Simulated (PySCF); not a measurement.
Highest occupied level (eV) of eight silicon and germanium compounds: PBE beside ωB97X, computed with PySCF for isolated molecules in the bases named; differences from unrounded values. The eight are the first of their class met in an unordered collection, after screening for sound electronic states; none was chosen by its value. Each molecule has one DFT geometry for both levels.

| molecule | basis | ωB97X | PBE | difference |
|---|---|---|---|---|
| C3H9NSi2, SMILES [C@H]1([SiH3])[SiH2]C(C)=N1 | def2-TZVP | -9.27 | -5.58 | 3.69 |
| C2H8N2Si2, SMILES [Si@H]1([SiH2]N=C1)NC | def2-TZVP | -8.77 | ___ | ___ |
| C2H7ClOSi2, SMILES C([SiH3])([Si@H](O)Cl)=C | def2-TZVP | -10.70 | -7.06 | 3.64 |
| Si(H)(F)2(OMe) (CH₄F₂OSi), SMILES CO[SiH](F)F | def2-TZVP | -11.59 | -7.45 | 4.14 |
| C2H2Cl2Si, SMILES C(#C)[SiH](Cl)Cl | def2-TZVP | -11.19 | -7.51 | 3.67 |
| Si(H)(F)(Cl)(Et) (C₂H₆ClFSi), SMILES CC[SiH](F)Cl | def2-TZVP | -11.13 | ___ | ___ |
| C3H6F2Si, SMILES F[SiH2]C1(F)CC1 | def2-TZVP | -10.71 | -6.93 | 3.79 |
| C₂H₁₂N₂Si₂, SMILES C[SiH2]CN[SiH2]N | def2-TZVP | -8.82 | ___ | ___ |

Problem. Complete the blanks. (An estimate is asked for; the answer gives what the named calculation found.)

Solution. 
- C₂H₁₂N₂Si₂, SMILES C[SiH2]CN[SiH2]N, PBE: -5.18
- C₂H₁₂N₂Si₂, SMILES C[SiH2]CN[SiH2]N, difference: 3.64
- Si(H)(F)(Cl)(Et) (C₂H₆ClFSi), SMILES CC[SiH](F)Cl, PBE: -7.37
- Si(H)(F)(Cl)(Et) (C₂H₆ClFSi), SMILES CC[SiH](F)Cl, difference: 3.76
- C2H8N2Si2, SMILES [Si@H]1([SiH2]N=C1)NC, PBE: -5.16
- C2H8N2Si2, SMILES [Si@H]1([SiH2]N=C1)NC, difference: 3.61

PBE lies below ωB97X in 0 and above it in 8 of the eight; the mean signed difference is 3.74 and the largest 4.14 eV.
